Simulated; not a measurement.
CHOS, charge +1, singlet, at a GFN2-xTB geometry.

Input for the program:
Input:
```yaml
crystal:
  periodic: [false, false, false]
  atoms:
    - {symbol: O, position_ang: [-0.34180530, 0.10102109, -1.68704513]}
    - {symbol: C, position_ang: [-0.13121664, 0.04098022, -0.58326032]}
    - {symbol: S, position_ang: [0.27585043, -0.09473859, 0.97470948]}
    - {symbol: H, position_ang: [-0.89186473, 0.46176743, 1.40057134]}
basis:
  gaussian:
    orbitals: def2-SVP
hamiltonian:
  xc: cam_b3lyp
total_charge: 1
accuracy: high
```

### Question
What does this run give for the total energy, number of basis functions?

### Answer

```
Quantity                         Result
-------------------------  ------------
total energy               -511.5293 Eh
number of basis functions            51
```
